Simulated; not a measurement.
At IV, 82 electrons, occupied as [Hg] 6p2. Calculated with a radial shooting solver on a logarithmic mesh with Libxc functionals: Dirac Kohn-Sham, LDA (Slater exchange, Perdew-Wang correlation), spin-unpolarised, spherical densities, finite nucleus; open shells are shared between the two j in proportion to 2j + 1; Fermi nuclear charge, rms radius 5.5391 fm.

Radial electron density D(r) = 4 pi r^2 rho(r):

```
   r/bohr * D(r) (the largest magnitude, 161, reaches the edge; | marks zero)
0.0007963 |   *
 0.000927 |    *
 0.001079 |     *
 0.001246 |      *
 0.001451 |        *
 0.001689 |          *
 0.001966 |            *
 0.002271 |              *
 0.002644 |                 *
 0.003078 |                    *
 0.003555 |                        *
 0.004138 |                           *
 0.004817 |                               *
 0.005564 |                                   *
 0.006477 |                                      *
  0.00754 |                                        *
 0.008778 |                                          *
  0.01014 |                                          *
   0.0118 |                                          *
  0.01374 |                                        *
  0.01587 |                                       *
  0.01847 |                                      *
   0.0215 |                                     *
  0.02483 |                                       *
  0.02891 |                                           *
  0.03366 |                                               *
  0.03918 |                                                    *
  0.04525 |                                                      *
  0.05268 |                                                     *
  0.06133 |                                                 *
  0.07083 |                                             *
  0.08245 |                                           *
  0.09599 |                                             *
   0.1109 |                                                 *
   0.1291 |                                                   *
   0.1502 |                                                 *
   0.1749 |                                         *
    0.202 |                                 *
   0.2352 |                              *
   0.2738 |                                *
   0.3162 |                                   *
   0.3681 |                                  *
   0.4285 |                           *
   0.4948 |                   *
   0.5761 |             *
   0.6707 |          *
   0.7807 |         *
   0.9017 |        *
     1.05 |      *
    1.222 |    *
    1.411 |  *
    1.643 | *
    1.913 |*
    2.209 |*
    2.572 |*
    2.994 *
    3.485 *
    4.025 *
    4.686 *
    5.455 *
      6.3 *
```

D(r) has 4 maxima, at r = 0.0101, 0.0471, 0.131, 0.332 bohr, and minima at 0.0202, 0.0838, 0.237 bohr, inside which lie 2.04, 11.03, 30.16 electrons.

Timing: the calculation behind this took 0.18 s (wall time) on one thread (processor not recorded).
